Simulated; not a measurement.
## Molecular dynamics of CHBFNS

Input file:

```yaml
crystal:
  periodic: [false, false, false]
  atoms:
    - { symbol: F, position_ang: [0.981768, -1.949247, -0.328644] }
    - { symbol: C, position_ang: [0.408921, -0.810465, -0.140112] }
    - { symbol: "N", position_ang: [-0.620931, -0.588178, 0.554236] }
    - { symbol: B, position_ang: [-0.530918, 0.819417, 0.216253] }
    - { symbol: S, position_ang: [1.006188, 0.713214, -0.86439] }
    - { symbol: H, position_ang: [-1.203028, 1.75126, 0.516557] }
basis:
  gaussian: { orbitals: def2-SVP }
hamiltonian:
  xc: { name: BHLYP }
  dispersion: d4
md:
  timestep: 0.5
  n_steps: 150
  ensemble: nvt_langevin
  temperature: 500.0
  initial_velocities: maxwell_boltzmann
  seed: 957908
  friction: 0.005
```

Launched with:

```bash
$ dft run input.yaml --threads 1 --pin off --max-ram 2048MiB --backend cpu --events-out ev --progress --plain --runs-dir out
```

It starts from a relaxed structure.

Output, in part (step lines, the closing report, with atoms numbered from 0):

```
md step     0: t =     0.00 fs  T =   416.7 K  F+E_penalty+E_count = -16760.40036112 eV  E_kin = 0.323150 eV  (30 SCF iters)
[... lines left out ...]
Total energy: -16760.15083609 eV, -615.9241827880 hartree
Atom 0 at     0.788831    -2.019708    -0.441169 Å, force    -0.100591     0.481162     0.635450 eV/Å
Atom 1 at     0.327547    -0.872588    -0.035301 Å, force     0.436979     0.310698    -1.946349 eV/Å
Atom 2 at    -0.816125    -0.649930     0.447510 Å, force     0.001743    -1.578099     0.481932 eV/Å
Atom 3 at    -0.475308     0.694276     0.614941 Å, force     1.361414     0.611658    -1.129892 eV/Å
Atom 4 at     1.178191     0.713708    -0.421089 Å, force    -0.965031    -1.122911     1.050183 eV/Å
Atom 5 at    -0.935964     1.546684     1.196690 Å, force    -0.734514     1.297492     0.908676 eV/Å
Dipole moment:     0.058214     0.211108     0.063900 e Å
```

The steps, from the saved trajectory:

```csv
time (fs),T (K),potential energy less start (eV)
0,417,0.000
2.5,297,0.057
5,218,0.106
7.5,222,0.094
10,226,0.076
12.5,195,0.084
15,196,0.094
17.5,280,0.052
20,304,0.075
22.5,284,0.106
25,324,0.092
27.5,303,0.097
30,290,0.122
32.5,198,0.186
35,281,0.141
37.5,331,0.129
40,342,0.126
42.5,364,0.100
45,361,0.100
47.5,322,0.121
50,248,0.172
52.5,369,0.132
55,463,0.092
57.5,386,0.136
60,416,0.132
62.5,430,0.169
65,394,0.184
67.5,370,0.195
70,376,0.218
72.5,429,0.168
75,326,0.250
```

All steps were run. The mean temperature of the second half is 26 % below the set value. A run of 0.075 ps of so small a system gives no equilibrium averages.

The same pairs are bonded in the first frame and the last. Pairs count as bonded within 1.25 times the sum of covalent radii (0.12 Å more for H–H).

Last frame:

```xyz
6
Properties=species:S:1:pos:R:3
F 0.789 -2.020 -0.441
C 0.328 -0.873 -0.035
N -0.816 -0.650 0.448
B -0.475 0.694 0.615
S 1.178 0.714 -0.421
H -0.936 1.547 1.197
```

The run took 6.8 min on 1 thread of Arm Neoverse V1 (shared host), peak memory 0.15 GiB.
